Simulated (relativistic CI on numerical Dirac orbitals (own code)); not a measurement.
Energy levels of Th46+

Calculated at this level of theory: Dirac-Coulomb-Breit CI, orbitals from a KLI potential per configuration, QED by a radiative potential, unscaled Slater integrals (own radial code, finite nucleus).

Configurations in the expansion (outside the closed core [Ar] 3d10): 4s²4p⁶4d⁸, 4s²4p⁶4d⁷4f, 4s²4p⁵4d⁹, 4s²4p⁵4d⁸4f, 4s4p⁶4d⁹, 4s4p⁶4d⁸4f, 4s²4p⁶4d⁷5s, 4s²4p⁶4d⁶4f5s, 4s²4p⁶4d⁷5p, 4s²4p⁵4d⁸5s, 4s²4p⁶4d⁷5f, 4p⁶4d⁹4f, 4s²4p⁶4d⁶5s5p, 4s4p⁶4d⁷4f5s, 4s²4p⁵4d⁸5d, 4s²4p⁶4d⁷6p, 4s4p⁶4d⁸5p, 4s²4p⁶4d⁷6f, 4s²4p⁵4d⁸5g, 4p⁶4d⁹5p, 4s²4p⁵4d⁸6s, 4p⁶4d⁸4f5s, 4s²4p⁶4d⁷7p, 4p⁶4d¹⁰, 4p⁵4d¹⁰4f, 4p⁶4d⁹5s, 4p⁵4d¹⁰5s, 4p⁵4d⁹4f5s. Double excitations out of closed p, d and f shells are left out; levels of such configurations are missing from the list, as are those of other unlisted configurations, and high levels can miss mixing partners. These lack a partner that the ground configuration has and come out too high: 4s²4p⁵4d⁸5d, 4s²4p⁵4d⁸5g, 4s²4p⁵4d⁸6s.

The lowest level is 4s²4p⁶4d⁸ ³F4, with 85 % of that term; Hund's rules for 4s²4p⁶4d⁸ give ³F with J = 4, in agreement.

| No. | Configuration | Term | J | E (cm⁻¹) | % | Next component (%) | Landé g |
| --- | --- | --- | --- | --- | --- | --- | --- |
| 1 | 4s²4p⁶4d⁸ | ³F | 4 | 0 | 85 | 15 ¹G | 1.207 |
| 2 | 4s²4p⁶4d⁸ | ¹D | 2 | 39598 | 48 | 42 ³P | 1.178 |
| 3 | 4s²4p⁶4d⁸ | ¹S | 0 | 133686 | 50 | 49 ³P |  |
| 4 | 4s²4p⁶4d⁸ | ³F | 3 | 385627 | 100 |  | 1.076 |
| 5 | 4s²4p⁶4d⁸ | ³P | 2 | 427641 | 51 | 30 ³F | 1.149 |
| 6 | 4s²4p⁶4d⁸ | ³P | 1 | 447177 | 100 |  | 1.495 |
| 7 | 4s²4p⁶4d⁸ | ¹G | 4 | 449762 | 85 | 15 ³F | 1.030 |
| 8 | 4s²4p⁶4d⁸ | ³F | 2 | 803930 | 61 | 32 ¹D | 0.819 |
| 9 | 4s²4p⁶4d⁸ | ³P | 0 | 915254 | 50 | 50 ¹S |  |
| 10 | 4s²4p⁶4d⁷4f | ³G° | 4 | 2168475 | 28 | 16 ⁵G° | 1.124 |
| 11 | 4s²4p⁶4d⁷4f | ⁵G° | 5 | 2181095 | 30 | 22 ³G° | 1.172 |
| 12 | 4s²4p⁶4d⁷4f | ³D° | 3 | 2183785 | 20 | 17 ³F° | 1.254 |
| 13 | 4s²4p⁶4d⁷4f | ³P° | 2 | 2195249 | 22 | 21 ⁵P° | 1.474 |
| 14 | 4s²4p⁶4d⁷4f | ³F° | 2 | 2204018 | 39 | 21 ³D° | 0.979 |
| 15 | 4s²4p⁶4d⁷4f | ³H° | 6 | 2207678 | 23 | 23 ⁵H° | 1.139 |
| 16 | 4s²4p⁶4d⁷4f | ³I° | 7 | 2215717 | 32 | 21 ³K° | 1.091 |
| 17 | 4s²4p⁶4d⁷4f | ³D° | 1 | 2221367 | 58 | 13 ⁵D° | 0.727 |
| 18 | 4s²4p⁶4d⁷4f | ³G° | 4 | 2235095 | 30 | 21 ¹G° | 1.058 |
| 19 | 4s²4p⁶4d⁷4f | ³F° | 3 | 2248352 | 32 | 27 ³G° | 1.028 |
| 20 | 4s²4p⁵4d⁹ | ¹D° | 2 | 2267096 | 28 | 21 ³P° | 1.184 |
| 21 | 4s²4p⁵4d⁹ | ³F° | 4 | 2268007 | 78 | 14 4s²4p⁶4d⁷4f ³F° | 1.230 |
| 22 | 4s²4p⁶4d⁷4f | ³P° | 0 | 2272537 | 58 | 35 ⁵D° |  |
| 23 | 4s²4p⁵4d⁹ | ³D° | 3 | 2283706 | 25 | 23 4s²4p⁶4d⁷4f ³D° | 1.173 |
| 24 | 4s²4p⁶4d⁷4f | ³H° | 6 | 2294482 | 44 | 29 ⁵G° | 1.162 |
| 25 | 4s²4p⁶4d⁷4f | ³F° | 3 | 2299038 | 32 | 16 ³G° | 1.055 |
| 26 | 4s²4p⁶4d⁷4f | ³G° | 5 | 2302223 | 21 | 21 ³H° | 1.083 |
| 27 | 4s²4p⁶4d⁷4f | ⁵I° | 8 | 2304152 | 55 | 38 ³K° | 1.179 |
| 28 | 4s²4p⁶4d⁷4f | ³P° | 1 | 2310394 | 34 | 27 ³D° | 1.065 |
| 29 | 4s²4p⁶4d⁷4f | ³G° | 4 | 2320674 | 29 | 20 ³F° | 1.066 |
| 30 | 4s²4p⁶4d⁷4f | ⁵H° | 7 | 2322670 | 43 | 41 ³I° | 1.174 |
| 31 | 4s²4p⁶4d⁷4f | ³D° | 2 | 2324471 | 29 | 20 ³F° | 1.029 |
| 32 | 4s²4p⁶4d⁷4f | ³D° | 2 | 2326573 | 34 | 19 ³P° | 1.136 |
| 33 | 4s²4p⁶4d⁷4f | ³G° | 5 | 2358502 | 46 | 22 ³H° | 1.136 |
| 34 | 4s²4p⁶4d⁷4f | ³F° | 4 | 2385181 | 34 | 23 ¹G° | 1.127 |
| 35 | 4s²4p⁵4d⁹ | ¹P° | 1 | 2404702 | 28 | 20 ³P° | 1.202 |
| 36 | 4s²4p⁶4d⁷4f | ³H° | 6 | 2405473 | 49 | 28 ⁵G° | 1.178 |
| 37 | 4s²4p⁵4d⁹ | ³D° | 3 | 2412938 | 22 | 18 4s²4p⁶4d⁷4f ³D° | 1.287 |
| 38 | 4s²4p⁶4d⁷4f | ³F° | 4 | 2430065 | 42 | 13 ³G° | 1.172 |
| 39 | 4s²4p⁶4d⁷4f | ³H° | 5 | 2436934 | 22 | 17 ³G° | 1.113 |
| 40 | 4s²4p⁶4d⁷4f | ⁵D° | 4 | 2436987 | 18 | 17 ³G° | 1.170 |
| 41 | 4s²4p⁶4d⁷4f | ³P° | 2 | 2442259 | 30 | 23 ³D° | 1.200 |
| 42 | 4s²4p⁶4d⁷4f | ³P° | 1 | 2456683 | 27 | 22 ³D° | 1.324 |
| 43 | 4s²4p⁶4d⁷4f | ³D° | 2 | 2459238 | 25 | 19 ³F° | 1.094 |
| 44 | 4s²4p⁶4d⁷4f | ³G° | 5 | 2466035 | 41 | 23 ⁵F° | 1.159 |
| 45 | 4s²4p⁶4d⁷4f | ³D° | 3 | 2471329 | 29 | 17 ³G° | 1.141 |

Energies count from the lowest computed level; ° marks odd parity.

The mean weight of the leading LS term, summed over parents, in these 45 levels is 41 %, and that of the leading jj configuration (from the same eigenvectors) 85 %, so jj coupling describes them better and the LS labels are nominal.

At this charge energies of transitions that change n are usually good to better than 1 %, and those within a shell (Δn = 0) to a few per cent.

LS names give the leading component of a level, which can be under half, so a name can repeat, a term be missing and a line seem to break the LS rules.

The calculation behind this took 6.3 s of wall time on one thread of Intel Xeon Platinum 8375C (Ice Lake). The host was shared, so the time is rough.
